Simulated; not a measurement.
A set of 12 reactions (ligand exchange), with CCSD(T)/CBS values in kJ/mol:

```
                                                                                reaction      ΔE
             `[SiH3]N[SiH2][SiH2]Cl` + `N[SiH2]N` → `N[SiH2]N[SiH2]Cl` + `[SiH3]N[SiH3]`   -79.1
                          `[OH][Al]([F])[CH2]CF` + CH₃NH₂ → `C[NH][Al]([OH])[F]` + `CCF`   -88.2
                               `CCBO[SiH3]` + `C[SiH](N)S` → `C[SiH](S)N[SiH3]` + `CCBO`    26.8
                           `C[SiH](F)O[SiH2]O` + `N=C=O` → `C[SiH](F)N=C=O` + `O[SiH2]O`    26.5
               `[CH3][AlH][CH2][SiH2]F` + `O[SiH3]` → `[CH3][AlH][O][SiH3]` + `C[SiH2]F`  -152.2
                                                         `C#CBN` + `PS` → `NBPS` + `C#C`    44.8
           `[CH3][AlH][CH2][SiH2]F` + `NC[SiH3]` → `F[SiH2]NC[SiH3]` + `[CH3][AlH][CH3]`   -44.4
                                     `CO[SiH2]S[SiH2]O` + H₂S → `CO[SiH2]S` + `O[SiH2]S`    21.1
          `[NH2][Zn][AlH][F]` + `C=C(O)[SiH3]` → `C=C([SiH3])[O][AlH][F]` + `[NH2][ZnH]`  -102.2
`Cl[SiH2]/C=C\[Si](Cl)(Cl)Cl` + `[OH][GeH3]` → `Cl[SiH2][O][GeH3]` + `C=C[Si](Cl)(Cl)Cl`  -133.2
                                                 `CBBF` + `[SiH3]S` → `CBS[SiH3]` + `BF`  -120.8
         `BC(F)[SiH2][SiH3]` + `O[SiH](O)[SiH3]` → `BO[SiH](O)[SiH3]` + `FC[SiH2][SiH3]`  -120.5
```

Gas-phase electronic energies from the program, PBE0-D4/def2-TZVP geometries. CCSD(T)/CBS adds triple-zeta CCSD(T) − MP2 to the extrapolated MP2 energy (def2 sets, frozen cores). This one scheme is used for every species. Functionals use def2-TZVPP. B3LYP here is the variant with VWN-RPA as its local correlation; programs differ in this. For Ge outer-core shells are correlated without core-valence functions, which leaves a few kJ/mol of doubt a bond. Scalar relativity is left out up to krypton. One conformer a species, not always the lowest.

(1) Give the mean, mean absolute and largest difference (level minus CCSD(T)/CBS, kJ/mol) for: PBE-D4, r2SCAN-D4, B3LYP-D4, ωB97M-V, B2PLYP, r2SCAN, SCS-MP2/def2-TZVPP, CCSD/def2-TZVPP, HF/def2-QZVPP, MP2/def2-QZVPP, SCS-MP2/def2-QZVPP, HF/CBS(def2), MP2/CBS(def2), CCSD/CBS(def2). (An estimate is asked.)

The largest T1 diagnostic in the set is 0.018, for `N=C=O` (customary mark 0.02).

CCSD(T)/CBS is a level of theory with its own doubt, and the functionals carry their triple-zeta basis error, so these figures describe this set and don't rank the functionals.

Results:

(1) The program gave:
| level | mean | mean absolute | largest |
| --- | --- | --- | --- |
| PBE-D4 | 7.8 | 9.5 | 20.2 |
| r2SCAN-D4 | 2.1 | 2.4 | 9.4 |
| B3LYP-D4 | 0.3 | 3.1 | 6.0 |
| ωB97M-V | 0.8 | 1.9 | 3.7 |
| B2PLYP | -2.1 | 4.5 | 7.9 |
| r2SCAN | 1.9 | 2.6 | 9.3 |
| SCS-MP2/def2-TZVPP | -4.3 | 5.4 | -12.0 |
| CCSD/def2-TZVPP | -2.0 | 3.4 | -5.8 |
| HF/def2-QZVPP | -8.5 | 15.8 | -31.3 |
| MP2/def2-QZVPP | -3.0 | 3.7 | -10.8 |
| SCS-MP2/def2-QZVPP | -4.0 | 5.1 | -10.3 |
| HF/CBS(def2) | -8.5 | 15.9 | -31.6 |
| MP2/CBS(def2) | -2.5 | 3.2 | -10.6 |
| CCSD/CBS(def2) | -0.9 | 2.5 | -4.6 |

Wall-clock times of runs on species here (3 to 14 atoms): PBE-D4/def2-TZVPP single point (47 runs), 0.2 to 6.5 s each on 2 to 4 threads, plus one NVIDIA H100 GPU for 4 of the runs; r2SCAN-D4/def2-TZVPP single point (47 runs), 0.45 to 10 s each on 2 to 4 threads, plus one NVIDIA H100 GPU for 4 of the runs; B97M-V/def2-TZVPP single point (35 runs), 0.55 to 26 s each on 2 to 4 threads, plus one NVIDIA H100 GPU for one of the runs; CCSD(T)/def2-QZVPP single point (10 runs), 4.8 to 47 s each on 2 to 4 threads, plus one NVIDIA H100 GPU for 4 of the runs; PBE0-D4/def2-TZVP relaxation (47 runs), 0.6 s to 5.7 min each on 2 to 4 threads, plus one NVIDIA H100 GPU for 6 of the runs; PBE0-D4/def2-TZVP vibrational analysis (34 runs), 2.1 s to 7.6 min each on 2 to 4 threads, plus one NVIDIA H100 GPU for 2 of the runs. They ran on various AMD EPYC, Arm Neoverse and Intel Xeon processors (where recorded). Some hosts and some GPUs were shared, so the times are rough. The program was a development build.
